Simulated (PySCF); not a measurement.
C₉H₆CrO₃, neutral, multiplicity 1. Atoms are numbered in the order given.

```xyz
19

Cr     0.0000     0.0000     0.1089
C      1.2305    -0.7104    -1.6226
C      0.0000    -1.4089    -1.6045
C     -1.2305    -0.7104    -1.6226
C     -1.2201     0.7044    -1.6045
C      0.0000     1.4208    -1.6226
C      1.2201     0.7044    -1.6045
H      2.1737    -1.2550    -1.5882
H      0.0000    -2.4990    -1.5588
H     -2.1737    -1.2550    -1.5882
H     -2.1642     1.2495    -1.5588
H      0.0000     2.5099    -1.5882
H      2.1642     1.2495    -1.5588
O      2.1352     1.2328     1.8199
C      1.3030     0.7523     1.1799
O      0.0000    -2.4655     1.8199
C      0.0000    -1.5046     1.1799
O     -2.1352     1.2328     1.8199
C     -1.3030     0.7523     1.1799
```
Charge 0, spin multiplicity 1.

The structure is a stationary point at B3LYP-D3(BJ)/def2-SVP. The spin state was assumed, not searched. The isomer is the one that the SMILES or the coordinates give; other isomers of the formula were not compared.

The numbers are results of TDA-PBE/def2-SVP (PySCF), not measurements.

Vertical excitations; the highest root listed may be one member of a degenerate set.  State labels are in the subgroup Cs.

| state | symmetry | energy (eV) | λ (nm) | f | main pairs |
|---|---|---|---|---|---|
| S1 | A' | 3.17 | 391 | 0.000 | HOMO→LUMO+1 (degenerate set) |
| S2 | A" | 3.17 | 391 | 0.000 | HOMO→LUMO (degenerate set) |
| S3 | A" | 3.20 | 388 | 0.000 | HOMO−1→LUMO 50 %, HOMO−2→LUMO+1 50 % |
| S4 | A' | 3.35 | 370 | 0.000 | HOMO−1→LUMO+1, HOMO−2→LUMO (degenerate set) |
| S5 | A" | 3.35 | 370 | 0.000 | HOMO−2→LUMO+1, HOMO−1→LUMO (degenerate set) |
| S6 | A" | 3.84 | 323 | 0.000 | HOMO−1→LUMO+3 50 %, HOMO−2→LUMO+2 50 % |
| T1 | A' | 2.90 | 428 | 0 | HOMO−2→LUMO 49 %, HOMO−1→LUMO+1 49 % |
| T2 | A' | 3.00 | 413 | 0 | HOMO−1→LUMO+1 49 %, HOMO−2→LUMO 49 % |
Triplets are in the Tamm–Dancoff approximation.
